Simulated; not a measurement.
Reaction (formal hydrolysis of the In–N bond): `O=C=[N][InH2]` + H₂O → `[OH][InH2]` + `N=C=O`

Program: an electronic-structure code. Geometries: PBE0-D4/def2-TZVP. ΔE: electronic, gas phase. CBS: MP2 limit from def2 TZ/QZ plus the TZ coupled-cluster correction, frozen cores. This one scheme is used for every species. DFT in def2-TZVPP. HSE06 is defined as in plane-wave codes. def2 core potentials past Kr. For In outer-core shells are correlated without core-valence functions, which leaves a few kJ/mol of doubt a bond. One conformer a species, not always the lowest.

| level | ΔE (kJ/mol) | difference from CCSD(T)/CBS |
| --- | --- | --- |
| BLYP-D4 | 27.7 | -15.8 |
| B97M-V | 33.0 | -10.5 |
| r2SCAN0-D4 | 42.1 | -1.4 |
| BHLYP-D4 | 47.2 | 3.7 |
| CAM-B3LYP-D4 | 36.9 | -6.6 |
| PBE-QIDH | 45.9 | 2.4 |
| PBE | 27.1 | -16.4 |
| PBE0 | 38.3 | -5.2 |
| HSE06 | 38.5 | -5.0 |
| CAM-B3LYP | 34.9 | -8.6 |
| LC-ωPBE | 37.6 | -5.9 |
| HF/def2-SVP | 61.2 | 17.7 |
| MP2/def2-SVP | 43.9 | 0.4 |
| CCSD(T)/def2-SVP | 42.6 | -0.9 |
| SCS-MP2/def2-TZVPP | 45.6 | 2.1 |
| CCSD/CBS(def2) | 45.9 | 2.4 |
| CCSD(T)/CBS | 43.5 | 0 |

Largest T1 diagnostic among the species: 0.018.

From r2SCAN to r2SCAN0 (25 % exact exchange), in def2-TZVPP and without D4, ΔE moves by +8.8 kJ/mol. The D4 term adds +3.2 kJ/mol with B3LYP and +1.8 kJ/mol with PBE0; it sums over pairs of atoms, weighted by their polarisabilities, and B3LYP, whose exchange is more repulsive, gets the larger term.

B3LYP here is the variant with VWN-RPA as its local correlation; programs differ in this.

CCSD(T)/CBS has its own doubt, a few kJ/mol and more with outer-core shells, so smaller differences from it don't rank the levels.

Wall times of runs on species here (3 to 6 atoms): CCSD(T)/def2-SVP single point (4 runs), 0.15 to 1.1 s each; BHLYP-D4/def2-TZVPP single point (4 runs), 0.25 to 1.2 s each; r2SCAN0-D4/def2-TZVPP single point (4 runs), 0.4 to 2.1 s each; PBE0-D4/def2-TZVP vibrational analysis (4 runs), 0.8 to 26 s each. They ran on 2 to 4 threads of AMD EPYC 7R13 or Intel Xeon 6975P-C (where recorded). Some hosts were shared, and the program was a development build.
